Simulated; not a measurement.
The zirconium ion Zr11+, 29 electrons, occupied as [Ar] 3d10 4s1. Calculated with a radial shooting solver on a logarithmic mesh with Libxc functionals: non-relativistic Kohn-Sham, PBE, spin-polarised, spherical densities, point nucleus; open shells are filled with parallel spins first (spin-orbit coupling, left out, can overturn this in heavy ions); relativity is left out, which matters for an element this heavy.

Normalised radial functions P(r) = r R(r), r in bohr:

r	3p up	3d down	4s down
0.001429	0.0014	0.0000	0.0424
0.001831	0.0023	0.0000	0.0534
0.002346	0.0038	0.0000	0.0670
0.00303	0.0063	0.0000	0.0842
0.003883	0.0101	0.0001	0.1041
0.004976	0.0163	0.0002	0.1275
0.006428	0.0264	0.0003	0.1547
0.008237	0.0418	0.0007	0.1833
0.01056	0.0655	0.0014	0.2116
0.01363	0.1028	0.0029	0.2368
0.01747	0.1562	0.0058	0.2509
0.02239	0.2324	0.0115	0.2466
0.02892	0.3397	0.0228	0.2118
0.03706	0.4726	0.0434	0.1384
0.0475	0.6258	0.0804	0.0209
0.06135	0.7798	0.1467	-0.1385
0.07862	0.8770	0.2523	-0.2996
0.1007	0.8537	0.4130	-0.4112
0.1301	0.6251	0.6447	-0.3986
0.1668	0.1674	0.9222	-0.2087
0.2137	-0.4690	1.2105	0.1347
0.2761	-1.1340	1.4424	0.5068
0.3538	-1.5471	1.5172	0.6612
0.4533	-1.5685	1.3924	0.4386
0.5856	-1.2154	1.0795	-0.1542
0.7504	-0.7240	0.6956	-0.7980
0.9616	-0.3173	0.3545	-1.1420
1.242	-0.0912	0.1288	-1.0013
1.592	-0.0168	0.0322	-0.5734
2.04	-0.0017	0.0048	-0.2074
2.635	-0.0001	0.0003	-0.0410
3.377	0.0000	0.0000	-0.0043

3p up: eigenvalue -515.50 eV, 1 radial node at r = 0.179 bohr, <r> = 0.463 bohr, 90 % of the charge inside 0.698 bohr. 3d down: eigenvalue -379.31 eV, 0 radial nodes, <r> = 0.442 bohr, 90 % of the charge inside 0.704 bohr. 4s down (empty): eigenvalue -221.48 eV, 3 radial nodes at r = 0.0493, 0.196, 0.553 bohr, <r> = 1.07 bohr, 90 % of the charge inside 1.52 bohr.

Run time: the run behind this took 0.13 s on one thread (processor not recorded).
